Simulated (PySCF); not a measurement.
A survey of 29Si NMR shifts

[PySCF 2.14: geometry from GFN2-xTB; σ from GIAO-PBE0/pcSseg-1; no relativistic terms; fast rotation and ring inversion assumed for equivalent nuclei; one conformer; no solvent]

Shieldings were converted by a linear fit to measured shifts: 29Si: δ = 279.94 − 0.822σ (rms 8.9 ppm, 72 shifts, 25.8 ppm with the 6 outliers that the fit left out vs TMS, solution or neat liquid). A few per cent of atoms miss by over 2 rms, more outside the fitted compound classes.

Task: Give the 29Si shifts of `CS[SiH2]O[Si@H](N)O`, `C[C@H](S)C[SiH2][SiH2][SiH2]F`, `CS[C@](F)([SiH3])[SiH2]C[SiH3]`, `CS[SiH2][C@](F)([SiH3])C[SiH3]`.

Result: 
```json
{"compound": "[CH3:1][S:2][SiH2:3][O:4][Si@H:5]([NH2:6])[OH:7]", "environment": "Si3: silicon bonded to O, S, 2 H", "δ (ppm)": "-26.9"}
{"compound": "[CH3:1][S:2][SiH2:3][O:4][Si@H:5]([NH2:6])[OH:7]", "environment": "Si5: silicon bonded to N, 2 O, H", "δ (ppm)": "-51.0"}
{"compound": "[CH3:1][C@H:2]([SH:3])[CH2:4][SiH2:5][SiH2:6][SiH2:7][F:8]", "environment": "Si7: silicon bonded to F, Si, 2 H", "δ (ppm)": "7.8"}
{"compound": "[CH3:1][C@H:2]([SH:3])[CH2:4][SiH2:5][SiH2:6][SiH2:7][F:8]", "environment": "Si5: silicon bonded to C, Si, 2 H", "δ (ppm)": "-67.5"}
{"compound": "[CH3:1][C@H:2]([SH:3])[CH2:4][SiH2:5][SiH2:6][SiH2:7][F:8]", "environment": "Si6: silicon bonded to 2 Si, 2 H", "δ (ppm)": "-117.1"}
{"compound": "[CH3:1][S:2][C@:3]([F:4])([SiH3:5])[SiH2:6][CH2:7][SiH3:8]", "environment": "Si6: silicon bonded to 2 C, 2 H", "δ (ppm)": "-36.7"}
{"compound": "[CH3:1][S:2][C@:3]([F:4])([SiH3:5])[SiH2:6][CH2:7][SiH3:8]", "environment": "Si5: silicon bonded to C, 3 H", "δ (ppm)": "-61.5"}
{"compound": "[CH3:1][S:2][C@:3]([F:4])([SiH3:5])[SiH2:6][CH2:7][SiH3:8]", "environment": "Si8: silicon bonded to C, 3 H", "δ (ppm)": "-67.0"}
{"compound": "[CH3:1][S:2][SiH2:3][C@:4]([F:5])([SiH3:6])[CH2:7][SiH3:8]", "environment": "Si3: silicon bonded to C, S, 2 H", "δ (ppm)": "-18.2"}
{"compound": "[CH3:1][S:2][SiH2:3][C@:4]([F:5])([SiH3:6])[CH2:7][SiH3:8]", "environment": "Si6: silicon bonded to C, 3 H", "δ (ppm)": "-63.9"}
{"compound": "[CH3:1][S:2][SiH2:3][C@:4]([F:5])([SiH3:6])[CH2:7][SiH3:8]", "environment": "Si8: silicon bonded to C, 3 H", "δ (ppm)": "-75.4"}
```

Task: Match the shifts -46.8, -67.3, -86.9 ppm to `N#C[SiH2]CNCC(F)F`, `C=C[P@]1(=O)C(F)=C1[SiH3]`, `FC(F)=C(F)[SiH2]C/C=C/Cl`.

Result: -46.8: FC(F)=C(F)[SiH2]C/C=C/Cl (silicon bonded to 2 C, 2 H); -67.3: N#C[SiH2]CNCC(F)F (silicon bonded to 2 C, 2 H); -86.9: C=C[P@]1(=O)C(F)=C1[SiH3] (silicon bonded to C, 3 H).

Run times: 7 timed runs behind this (PBE0/pcSseg-1 NMR shielding; inputs of 14 to 21 atoms) took 23 s to 3.6 min of wall time each (median 89 s), on one thread of various Arm Neoverse and Intel Xeon processors (where recorded). Some hosts were shared, so the times are rough.
